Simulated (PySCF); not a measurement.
CF₃, charge -1, singlet, at a GFN2-xTB geometry. Base run: PySCF with CCSD/6-31G.

The PySCF input:
```python
from pyscf import gto, scf, cc

mol = gto.Mole()
mol.atom = '''
    C     0.01018319   -0.00657116    0.53245374
    F    -0.01807559    1.27792011   -0.10226750
    F     1.11097537   -0.62281319   -0.14731810
    F    -1.09968858   -0.65072614   -0.10538356
'''
mol.basis = '6-31g'
mol.charge = -1
mol.verbose = 4
mol.build()

mf = scf.RHF(mol)
mf.kernel()

mycc = cc.CCSD(mf)
mycc.kernel()
print('E(CCSD) = %.10f' % mycc.e_tot)
```

Each row names what was changed in the base input (with any setting that the change needs).

```csv
change,ΔE vs base (mEh),MP2 correlation (Eh),CC correlation without the perturbative part (Eh),basis functions
base,0.000,-0.45105,-0.45604,36
cc.diis_space = 10,0.000,-0.45105,-0.45604,36
cc.iterative_damping = 0.8,0.000,-0.45105,-0.45604,36
density fitting = JK and correlation,0.220,-0.45103,-0.45603,36
cc.conv_tol = 1e-9,0.000,-0.45105,-0.45604,36
method = mp2,(withheld),-0.45105,-,36
frozen = 4,(withheld),(withheld),(withheld),36
cc.diis_space = 3,0.000,-0.45105,-0.45604,36
method = ccsd(t),(withheld),-0.45105,-0.45604,36
frozen = 3,2.761,-0.44786,-0.45328,36
```

Problem. Some entries are withheld; supply them.

Solution. 
- method = mp2, ΔE vs base (mEh): 4.990
- frozen = 4, ΔE vs base (mEh): 3.909
- frozen = 4, MP2 correlation (Eh): -0.44661
- frozen = 4, CC correlation without the perturbative part (Eh): -0.45213
- method = ccsd(t), ΔE vs base (mEh): -8.473
